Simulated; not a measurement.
Single points on TiIMe3 (C₃H₉ITi).

```yaml
crystal:
  periodic: [false, false, false]
  atoms:
    - {symbol: Ti, position_ang: [0.002719, 0.003299, 0.552186]}
    - {symbol: I, position_ang: [0.013191, 0.017766, 3.146421]}
    - {symbol: C, position_ang: [1.909047, 0.006842, -0.209233]}
    - {symbol: H, position_ang: [2.469305, 0.889961, 0.167095]}
    - {symbol: H, position_ang: [1.843726, 0.052836, -1.319289]}
    - {symbol: H, position_ang: [2.438570, -0.922447, 0.093459]}
    - {symbol: C, position_ang: [-0.963570, 1.647955, -0.206148]}
    - {symbol: H, position_ang: [-2.018576, 1.664935, 0.143154]}
    - {symbol: H, position_ang: [-0.940319, 1.586751, -1.317191]}
    - {symbol: H, position_ang: [-0.450027, 2.576337, 0.125580]}
    - {symbol: C, position_ang: [-0.948083, -1.658257, -0.188285]}
    - {symbol: H, position_ang: [-2.014392, -1.656918, 0.125534]}
    - {symbol: H, position_ang: [-0.454234, -2.580946, 0.186002]}
    - {symbol: H, position_ang: [-0.887358, -1.628114, -1.299275]}
basis:
  gaussian: {orbitals: def2-TZVP, initial_orbitals: start.molden}
correlation: {method: mp2}
scf: {omitted_lower_state_checks: [starts]}
output: {orbitals: {seedname: orbitals}}
```

The file start.molden holds the orbitals of an earlier run on this structure, at another level or in another basis.

```sh
$ dft run in.yaml --threads 4 --pin off --events-out ev --progress --plain --max-ram 4787MiB
```

Shortened log:

```
Functional definition: HF
1932 factors; integrals over basis functions are off by at most 1.2e-3 eV
mean field evaluation 1: about -34392.9616 eV, gradient 2.8e1 eV
mean field evaluation 2: about -34394.2737 eV, gradient 2.1e0 eV
mean field evaluation 4: about -34394.3925 eV, gradient 5.3e-1 eV
mean field evaluation 8: about -34394.3932 eV, gradient 2.0e-5 eV
mean field -34394.39316891 eV, -1263.9706356004 hartree, gradient 2.2e-6 eV, S^2 0.000000; 0 other end points of the search recorded, 0 dependent functions left out
12 core orbitals not correlated: weight in the atoms' cores, before any rotation towards them, 1.000 or more for the frozen orbitals, at most 0.000 for the correlated occupied ones
reference -34394.39316891 eV, -1263.9706356004 hartree; 25, 25 occupied and 205, 205 virtual orbitals, 1932 factors
second order -38.49094638 eV of doubles, -0.00000000 eV of singles
Total energy: -34432.88411529 eV, -1265.3851517897 hartree
Checks for a lower state left out: starts
```

It took 13 s on 4 threads of Intel Xeon on a shared host, peak host memory 0.73 GiB.

First input, but with `gaussian: {orbitals: def2-SVP, initial_orbitals: start.molden}`, `hamiltonian: {xc: pbe, dispersion: d4}` and without the key `correlation` (abridged; 3.4 s):

```
Functional definition: PBE
mean field -34458.83745455 eV, -1266.3389194160 hartree, gradient 2.2e-5 eV, S^2 0.000000
Total energy: -34459.17326238 eV, -1266.3512601259 hartree
Checks for a lower state left out: starts
```

The first input with `gaussian: {orbitals: def2-TZVPD, initial_orbitals: start.molden}`, `hamiltonian: {xc: {name: wB97M-V}}` and without the key `correlation` (abridged; 37 s):

```
Functional definition: wB97M-V
mean field -34472.00313818 eV, -1266.8227493653 hartree, gradient 1.0e-5 eV, S^2 0.000000
Total energy: -34472.00322044 eV, -1266.8227523882 hartree
Checks for a lower state left out: starts
```

The first input with `hamiltonian: {xc: hse06, dispersion: d4}` and without the key `correlation` (abridged; 9.5 s):

```
Functional definition: HSE06
mean field -34466.72641897 eV, -1266.6288335109 hartree, gradient 2.5e-5 eV, S^2 0.000000
Total energy: -34467.00554032 eV, -1266.6390910313 hartree
Checks for a lower state left out: starts
```

First input, but with `gaussian: {orbitals: def2-SVP, initial_orbitals: start.molden}`, `correlation: {method: ccsd_t}` (abridged; 67 s):

```
Functional definition: HF
mean field -34387.36171229 eV, -1263.7122343357 hartree, gradient 3.7e-6 eV, S^2 0.000000
12 core orbitals not correlated: weight in the atoms' cores, before any rotation towards them, 1.000 or more for the frozen orbitals, at most 0.000 for the correlated occupied ones
second order -23.85158760 eV of doubles, -0.00000000 eV of singles
cycle   1  -24.32771177 eV  change   -4.8e-1 eV  update   1.9e-1
cycle   2  -25.01345185 eV  change   -6.9e-1 eV  update   1.1e-1
cycle   3  -25.28663476 eV  change   -2.7e-1 eV  update   4.0e-2
cycle   4  -25.31047135 eV  change   -2.4e-2 eV  update   1.3e-2
cycle   5  -25.30360401 eV  change    6.9e-3 eV  update   7.0e-3
cycle   6  -25.30033663 eV  change    3.3e-3 eV  update   2.6e-3
cycle   7  -25.29968342 eV  change    6.5e-4 eV  update   1.2e-3
cycle   8  -25.29958399 eV  change    9.9e-5 eV  update   5.1e-4
cycle   9  -25.29981560 eV  change   -2.3e-4 eV  update   2.3e-4
cycle  10  -25.29990445 eV  change   -8.9e-5 eV  update   8.2e-5
cycle  11  -25.29983043 eV  change    7.4e-5 eV  update   4.9e-5
cycle  12  -25.29981501 eV  change    1.5e-5 eV  update   3.2e-5
perturbative correction -1.10039985 eV, -0.0404389484 hartree
Total energy: -34413.76192715 eV, -1264.6824243370 hartree
Checks for a lower state left out: starts
```

The first input with `hamiltonian: {xc: {name: CAM-B3LYP}, dispersion: d4}` and without the key `correlation` (abridged; 12 s):

```
Functional definition: CAM-B3LYP
mean field -34475.25287525 eV, -1266.9421749997 hartree, gradient 1.5e-5 eV, S^2 0.000000
Total energy: -34475.56026825 eV, -1266.9534714840 hartree
Checks for a lower state left out: starts
```

As the first input, with `hamiltonian: {xc: {name: wB97M-V}}` and without the key `correlation` (abridged; 22 s):

```
Functional definition: wB97M-V
mean field -34471.96953144 eV, -1266.8215143404 hartree, gradient 2.4e-5 eV, S^2 0.000000
Total energy: -34471.96958954 eV, -1266.8215164755 hartree
Checks for a lower state left out: starts
```

Geometry: PBE-D4/def2-SVP.

In the def2 sets I takes a core potential; there is no spin–orbit coupling. HSE06 is defined as in plane-wave codes, on full-range PBE exchange. Correlated methods freeze 12 core orbitals; core or outer-core shells of Ti, I are correlated, in sets that lack core-valence functions.
